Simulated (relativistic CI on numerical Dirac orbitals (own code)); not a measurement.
Radial Dirac CI calculation of U⁴⁺: levels, rates and radial parameters.

Command:

```sh
python run_levels.py task.json out
```

Input:

```
atom U  Z=92  charge=4  electrons=88
nucleus A=238  rms_radius_fm=5.8571
hamiltonian dirac-coulomb  breit=on  qed=on  c_scale=1
orbitals kli  potential=per-configuration
slater_scale 0.85
correlation p86
mixing on
configurations
  [Rn] 5f2
  [Rn] 5f 6d
  [Rn] 6d2
  [Rn] 5f 7s
  [Xe] 4f14 5d10 5f2 6s2 6p5 6d
  [Rn] 5f 7p
  [Rn] 5f 5g
  [Xe] 4f14 5d10 5f4 6s2 6p4
  [Rn] 6d 7s
  [Xe] 4f14 5d10 5f3 6s2 6p5
  [Rn] 5f 7d
  [Xe] 4f14 5d10 5f2 6s2 6p4 6d2
  [Rn] 5f 8s
  [Rn] 7s2
  [Rn] 5f 6f
  [Rn] 6f2
  [Xe] 4f14 5d10 5f 6s2 6p5 6d2
  [Xe] 4f14 5d10 5f2 6s2 6p5 6f
  [Rn] 6d 6f
  [Rn] 6d 7p
end
```

Hardware: one thread of Neoverse-V2, on a shared host. Rates were computed among at most 500 levels.

How large is the problem, and how long does it take?

10334 determinants at the lowest M give 10334 levels; 189 SCF iterations in all; about 110 s of CPU and 0.8 GiB at the peak.
